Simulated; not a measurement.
Basis-set extrapolation for C$_{3}$H$_{4}$SSi (PBE0-D4/def2-TZVP geometry, frozen core, the Gaussian-basis code of the program). Multiplicity 1, RHF reference.

```
                      def2-TZVPP   def2-QZVPP
                 HF  -802.258167  -802.283726
    MP2 correlation    -0.767941    -0.821853
CCSD(T) correlation    -0.843765      not run
```

Energies in hartree. Use E(X) = E(∞) + A·exp(−7.88·√X) for Hartree–Fock and E(X) = E(∞) + B·X^(−2.97) for correlation, with X = 3 and 4, and add CCSD(T) minus MP2 of the smaller set to the MP2 limit.

Task: What is the CCSD(T) energy at the basis-set limit?

Result: HF limit: -802.283726 + (-0.025559) × 0.13774 = -802.28725. MP2 limit: -0.821853 + (-0.053912) × 0.74074 = -0.86179. Higher-order term: -0.843765 − (-0.767941) = -0.07582. Total: -803.22486 hartree, 322.7 kJ/mol below CCSD(T)/def2-TZVPP.

Wall-clock times of runs on this molecule (9 atoms): PBE0-D4/def2-TZVPP single point, 7 s; PBE0-D4/def2-TZVP vibrational analysis, 3.9 min. They ran on 2 threads of Arm Neoverse V1. The hosts were shared, and the program was a development build.
